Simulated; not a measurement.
Reactions of `C=C=C([SiH3])[SiH3]`.

Gas-phase electronic energies from the program, PBE0-D4/def2-TZVP geometries. CCSD(T)/CBS adds triple-zeta CCSD(T) − MP2 to the extrapolated MP2 energy (def2 sets, frozen cores). This one scheme is used for every species, atoms too. Functionals use def2-TZVPP. Open shells (•) are unrestricted, without spin–orbit coupling. Spin–orbit coupling would lower the free atoms: a little for C, Si. Elements past krypton have def2 core potentials. For Ge, Sn outer-core shells are correlated without core-valence functions, so the limit isn't a true one: a few kJ/mol of doubt a bond, and 10 to 20 or more in all where bonds break to atoms. Scalar relativity is left out up to krypton. Each species was taken in one conformer, which may not be the lowest.

```csv
reaction,CCSD(T)/CBS(def2) (kJ/mol)
`C=C=C([SiH3])[SiH3]` → 3 C• + 8 H• + 2 Si•,4730
`C=C=C([SiH3])[SiH3]` + `NC(O)(F)F` → `OC(F)(F)N[SiH3]` + `C=C=C[SiH3]`,?
`C=C=C([SiH3])[SiH3]` → `C#CC([SiH3])[SiH3]`,?
`C=C=C([SiH3])[SiH3]` + `BF` → `C=C=C([SiH3])BF` + SiH₄,-27
`C=C=C([SiH3])[SiH3]` + `[OH][GeH]([OH])[Cl]` → `[OH][Ge]([OH])([SiH3])[Cl]` + `C=C=C[SiH3]`,-2
`C=C=C([SiH3])[SiH3]` + `[OH][Ge][OH]` → `[OH][Ge][O][SiH3]` + `C=C=C[SiH3]`,?
`C=C=C([SiH3])[SiH3]` + H₂ → `C=C=C[SiH3]` + SiH₄,-1
`C=C=C([SiH3])[SiH3]` + `[NH2][SnH2][OH]` → `[OH][SnH2][NH][SiH3]` + `C=C=C[SiH3]`,-47
`C=C=C([SiH3])[SiH3]` + `[OH][GeH]` → `[SiH3][O][GeH]` + `C=C=C[SiH3]`,-73
`C=C=C([SiH3])[SiH3]` + `C=CS` → `C=CS[SiH3]` + `C=C=C[SiH3]`,-36
```

**Question.** Fill in the missing values. (An estimate is asked.)

**Answer.** The calculation gave: `C=C=C([SiH3])[SiH3]` + `NC(O)(F)F` → `OC(F)(F)N[SiH3]` + `C=C=C[SiH3]`: -28.1 kJ/mol; `C=C=C([SiH3])[SiH3]` → `C#CC([SiH3])[SiH3]`: +24.6 kJ/mol; `C=C=C([SiH3])[SiH3]` + `[OH][Ge][OH]` → `[OH][Ge][O][SiH3]` + `C=C=C[SiH3]`: -88.0 kJ/mol.

Largest T1 diagnostic: 0.016, for `[OH][GeH]`.

Wall-clock times of runs on species here (2 to 13 atoms): PBE0-D4/def2-TZVPP single point (19 runs), 0.05 to 4.7 s each on 2 to 4 threads; PBE0-D4/def2-TZVP relaxation (19 runs), 0.15 s to 1.8 min each on 2 to 4 threads; CCSD(T)/def2-TZVPP single point (19 runs), 0.1 s to 5.5 min each on 2 to 4 threads, plus one NVIDIA H100 GPU for one of the runs; PBE0-D4/def2-TZVP vibrational analysis (15 runs), 0.15 s to 3.6 min each on 2 to 4 threads. They ran on various AMD EPYC, Arm Neoverse and Intel Xeon processors (where recorded). Some hosts and some GPUs were shared with other jobs. The program was a development build.
